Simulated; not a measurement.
Reactions of C3H9ClSn (`[CH3][Sn]([CH3])([CH3])[Cl]`).

Gas-phase electronic energies from the program, PBE0-D4/def2-TZVP geometries. CCSD(T)/CBS adds triple-zeta CCSD(T) − MP2 to the extrapolated MP2 energy (def2 sets, frozen cores). This one scheme is used for every species. def2 core potentials past Kr. For Br, I, Sn outer-core shells are correlated without core-valence functions, which leaves a few kJ/mol of doubt a bond. Scalar relativity is left out up to krypton.

Q: Order these by ΔE at CCSD(T)/CBS, lowest first. (Estimate.)
A. `[CH3][Sn]([CH3])([CH3])[Cl]` + HI → `[CH3][Sn]([CH3])([CH3])[I]` + HCl
B. `[CH3][Sn]([CH3])([CH3])[Cl]` + HBr → `[CH3][Sn]([CH3])([CH3])[Br]` + HCl
C. `[CH3][Sn]([CH3])([CH3])[Cl]` + `F[Si]Br` → `[CH3][Sn]([CH3])([F])[Cl]` + `C[Si]Br`

A: A (-24.8 kJ/mol), B (-16.7 kJ/mol), C (+95.7 kJ/mol).

Largest T1 diagnostic: 0.012, for `F[Si]Br`.

Wall-clock times of runs on species here: PBE0-D4/def2-TZVP vibrational analysis (8 runs), 1.5 s to 4.2 min each. They ran on 2 to 4 threads of AMD EPYC 7R13 or Arm Neoverse V1 (where recorded), plus one NVIDIA H100 GPU for 3 of the runs. Some shared hosts and GPUs; development build.
